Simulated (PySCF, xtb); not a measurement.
Al2(mu-OH)2(H)4 (Al₂H₆O₂), SMILES [OH][AlH2].[OH][AlH2] (of the two monomers; the molecule is their bridged dimer), neutral, multiplicity 1.

xtb with GFN2-xTB at its own geometry gives an orbital gap of 6.05 eV and a dipole moment of 0.00 D.

The structure is a stationary point at TPSSh-D3(BJ)/def2-SVP. A frequency run showed that this geometry is not a minimum. The isomer is the one that the SMILES or the coordinates give; other isomers of the formula were not compared.

Q: What does PBE/def2-TZVP in PySCF give? (The exact figures need the calculation; the answer reports its results.)

A: gap 5.02 eV (levels -6.40 and -1.38 eV), dipole 0.00 D.
